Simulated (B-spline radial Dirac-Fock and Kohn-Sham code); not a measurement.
The computed values come from a radial finite-basis atomic code: multi-electron Dirac-Fock with separately optimised hole states, Breit and Lamb-shift corrections added in first order. Free atoms and ions in their tabulated ground configurations, energies from the vacuum level.

Question: Order these levels by binding energy, lowest first.
A. Bi⁴⁺ 4f5/2
B. Bk²⁺ 5p3/2
C. Cf²⁺ 5d5/2
D. Mo⁺ 3d5/2
E. Fr⁷⁺ 5p3/2
F. Hg⁷⁺ 4f5/2

Answer: C (148.1 eV), A (212.7 eV), F (221.7 eV), E (236.0 eV), D (242.4 eV), B (269.3 eV).
